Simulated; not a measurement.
Candidate structures and what became of them. Isopropylamine, drawn as CC(C)N. Multiplicity 1 throughout.

Start A:

```xyz
13

C     -0.5921     1.0841     0.4366
C     -0.0629    -0.0146    -0.4811
C      1.3723    -0.3818    -0.1141
N     -0.9010    -1.1949    -0.3235
H      0.0222     1.9775     0.3527
H     -0.5780     0.7396     1.4678
H     -1.6159     1.3412     0.1737
H     -0.0691     0.3689    -1.5221
H      1.4397    -1.4321     0.1641
H      1.6973     0.2189     0.7315
H      2.0364    -0.2027    -0.9552
H     -1.8628    -0.9868    -0.5694
H     -0.8861    -1.5171     0.6386
```
Charge 0, spin multiplicity 1.

The numbers are results of PBE0-D3(BJ)/def2-TZVP, restricted, not measurements.

|  | start | first stationary point | final structure | point group; torsions C1-C2-C3-H9, C1-C2-N4-H12 (°) | ΔE (kcal/mol) |
|---|---|---|---|---|---|
| A | torsions set: C1-C2-C3-H9 = 120 deg, C1-C2-N4-H12 = 60 deg | minimum | same bonds | C1; -178, 54 | 0.3 |
| B | torsions set: C1-C2-C3-H9 = 180 deg, C1-C2-N4-H12 = 120 deg | minimum | same bonds | Cs; 180, 178 | 0.0 |
| C | torsions set: C1-C2-C3-H9 = 60 deg, C1-C2-N4-H12 = 180 deg | minimum | same bonds | Cs; 61, 178 | 0.0 |
| D | torsions set: C1-C2-C3-H9 = 180 deg, C1-C2-N4-H12 = 0 deg | minimum | same bonds | C1; -179, 54 | 0.3 |
| E | flat 2D drawing taken as the geometry | minimum | same bonds | Cs; 61, 178 | 0.0 |
| F | torsions set: C1-C2-C3-H9 = 0 deg, C1-C2-N4-H12 = 60 deg | minimum | same bonds | C1; 62, 54 | 0.3 |
| G | reference geometry (rough xTB geometry) | minimum | same bonds | Cs; -180, 178 | 0.0 |
| H | torsions set: C1-C2-C3-H9 = -60 deg, C1-C2-N4-H12 = 180 deg | minimum | same bonds | Cs; -60, 178 | 0.0 |

ΔE is the electronic energy of the final structure above the lowest one found. Bonds are judged by distance (1.2 times the sum of covalent radii, 1.32 for bridging hydrogen, 1.5 where pieces are held stiffly; atoms across a flat four-ring of two O, N, S or halogen bridges, and doubly bridged s-block atoms, are not joined). An optimiser finds the nearest stationary point, so a lower structure may exist.
E: The run left the plane of its flat start without a push: numerical noise or an electronic solution of lower symmetry broke it.
